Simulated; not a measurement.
`S[SiH2][CH2][GeH3]` + HCl → `S[SiH2]Cl` + `[CH3][GeH3]`  (ligand exchange at the Si–C bond)

Gas-phase electronic energies from the program, PBE0-D4/def2-TZVP geometries. CCSD(T)/CBS adds triple-zeta CCSD(T) − MP2 to the extrapolated MP2 energy (def2 sets, frozen cores). This one scheme is used for every species. Functionals use def2-TZVPP. HSE06 is defined as in plane-wave codes. For Ge outer-core shells are correlated without core-valence functions, which leaves a few kJ/mol of doubt a bond. Scalar relativity is left out up to krypton. Each species was taken in one conformer, which may not be the lowest.

`S[SiH2][CH2][GeH3]`:

Z-matrix (Å, degrees):
```
Si
C 1 1.862
S 1 2.143 2 112.4
H 1 1.485 2 110.5 3 -115.1
H 1 1.488 2 110.8 3 123.6
Ge 2 1.964 1 113.8 3 48.9
H 2 1.094 1 110.2 3 -73.0
H 2 1.095 1 108.5 3 170.0
H 3 1.344 1 94.8 2 63.0
H 6 1.538 2 110.0 1 39.6
H 6 1.540 2 109.4 1 159.1
H 6 1.535 2 110.2 1 -81.1
```

HCl:

Cartesian coordinates in Å:
```
Cl -0.268 -0.266 0.516
H 0.268 0.266 -0.516
```

`S[SiH2]Cl`:

Z-matrix (Å, degrees):
```
Si
Cl 1 2.054
S 1 2.120 2 112.9
H 1 1.478 2 108.5 3 -116.6
H 1 1.479 2 106.5 3 122.3
H 3 1.344 1 94.3 2 70.4
```

`[CH3][GeH3]`:

Z-matrix (Å, degrees):
```
C
Ge 1 1.953
H 1 1.091 2 110.3
H 1 1.090 2 110.3 3 120.0
H 1 1.090 2 110.3 3 -120.0
H 2 1.539 1 110.4 3 -59.8
H 2 1.539 1 110.4 3 60.2
H 2 1.539 1 110.4 3 -179.8
```

```tsv
level	ΔE (kcal/mol)	difference from CCSD(T)/CBS
revPBE-D4	-21.2	0.0
BLYP-D4	-22.1	-0.9
r2SCAN-D4	-22.8	-1.6
B97M-V	-23.1	-1.9
r2SCAN0-D4	-22.7	-1.5
HSE06-D4	-21.7	-0.5
CAM-B3LYP-D4	-22.4	-1.2
ωB97M-V	-22.0	-0.8
B2PLYP	-23.5	-2.3
r2SCANh	-23.3	-2.1
HSE06	-23.1	-1.9
CAM-B3LYP	-23.9	-2.7
CCSD/def2-SVP	-20.6	0.6
HF/def2-QZVPP	-25.9	-4.7
SCS-MP2/def2-QZVPP	-22.3	-1.1
CCSD/CBS(def2)	-21.8	-0.6
CCSD(T)/CBS	-21.2	0
```

Largest T1 diagnostic among the species: 0.011.

At CCSD(T), def2-SVP lies +1.1 kcal/mol from the extrapolated value and def2-TZVPP +0.6 kcal/mol. The D4 term adds +2.4 kcal/mol with B3LYP and +1.4 kcal/mol with PBE0; it sums over pairs of atoms, weighted by their polarisabilities, and B3LYP, whose exchange is more repulsive, gets the larger term. In def2-TZVPP, CCSD(T) changes the Hartree–Fock value by +5.2 kcal/mol (the triples alone add +0.5 kcal/mol) and MP2 changes it by +4.5 kcal/mol.

CCSD(T)/CBS has its own doubt, a few kJ/mol and more with outer-core shells, so smaller differences from it don't rank the levels.

B3LYP here is the variant with VWN-RPA as its local correlation; programs differ in this.

Wall-clock times of runs on species here (2 to 12 atoms): CCSD(T)/def2-QZVPP single point, 0.95 s on 2 threads; PBE-D4/def2-TZVPP single point (4 runs), 0.25 to 2.6 s each on 2 to 4 threads; HSE06-D4/def2-TZVPP single point (2 runs), 2.1 to 3.2 s each on 2 threads; r2SCAN0-D4/def2-TZVPP single point (4 runs), 0.55 to 4.3 s each on 2 to 4 threads; PBE0-D4/def2-TZVP relaxation (4 runs), 0.65 to 24 s each on 2 to 4 threads; PBE0-D4/def2-TZVP vibrational analysis (4 runs), 1.5 s to 2.8 min each on 2 to 4 threads. The processor was Intel Xeon Platinum 8581C (where recorded). Some hosts were shared, so the times are rough. The program was a development build.
